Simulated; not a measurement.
Correlation energies from several functionals, in hartree. Species: Pu66+ [Ar] 3d10; No [Rn] 5f14 7s2; Cu [Ar] 3d10 4s1. All-electron calculation, non-relativistic Kohn-Sham, r2SCAN, spin-polarised, spherical densities, point nucleus; meta-GGA in the generalised Kohn-Sham scheme. Program: a radial shooting solver on a logarithmic mesh with Libxc functionals. Every spin shell is full or empty, so the densities are truly spherical. Functionals are evaluated on that one density, not self-consistently.

functional    Pu66+       No       Cu
PW92        -3.8379  -10.973  -2.5449
Wigner      -1.5651  -5.5273  -1.5132
Chachiyo    -3.8207  -10.863  -2.5048
LYP         -1.5856  -5.6498  -1.3695
AM05        -3.5741  -10.394  -2.3420
OP (B88)    -1.6025  -5.5650  -1.3190
TPSS        -1.6905  -6.6150  -1.3460
revTPSS     -1.7005  -6.6640  -1.3687
SCAN        -1.6784  -6.6863  -1.3647
r2SCAN      -1.6815  -6.6915  -1.3718
Tao-Mo      -1.6300  -6.4984  -1.2797

Timing: 3 timed runs behind this took 0.11 to 0.33 s of wall time each, on one thread (processor not recorded).
